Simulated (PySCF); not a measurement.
Geometry (Å), X unknown:
```
atom      x      y      z
  X1  -0.01   0.00   0.01
  C2   1.99  -0.01  -0.02
  N3   3.15  -0.01  -0.04
  C4   0.00   1.96   0.00
  N5   0.01   3.11   0.00
  C6   0.02   4.52  -0.01
  H7  -0.09   4.89   1.02
  H8  -0.81   4.89  -0.62
  H9   0.97   4.88  -0.42
 C10  -2.01   0.01   0.03
 N11  -3.17   0.01   0.05
 C12  -0.01  -1.96   0.01
 N13  -0.01  -3.11   0.01
 C14  -0.01  -4.52   0.01
 H15  -0.08  -4.89  -1.02
 H16  -0.87  -4.89   0.59
 H17   0.92  -4.89   0.46
```

Total charge 0, multiplicity 1, PBE0-D3(BJ)/def2-SVP geometry.

GIAO shieldings of the other atoms, PBE0, x2c-TZVPall-2c with free s on X and pcSseg-1 elsewhere, two-component X2C with screened spin–orbit coupling, gas phase (PySCF).

| atoms | spin-free (ppm) | with spin–orbit (ppm) |
| --- | --- | --- |
| N3/N11 | -100.6 | -99.4 |
| N5/N13 | 79.0 | 80.6 |
| C2/C10 | 54.0 | 68.0 |
| C4/C12 | 28.8 | 41.9 |
| C6/C14 | 156.6 | 157.2 |
| H7/H8/H9/H15/H16/H17 | 27.83 | 27.82 |

The difference holds spin–orbit coupling.

Task: What is X, and roughly what is its own shielding with spin–orbit coupling?

Result: X is palladium (Pd); σ = 1290 ppm at X1. The compound is trans-Pd(CN)2(CNMe)2, C6H6N4Pd.

Of two timed runs behind this (inputs of 17 atoms), the shorter took 90 s of wall time and the longer 4.6 min, on one thread of AMD EPYC 9R45. The hosts were shared with other jobs.
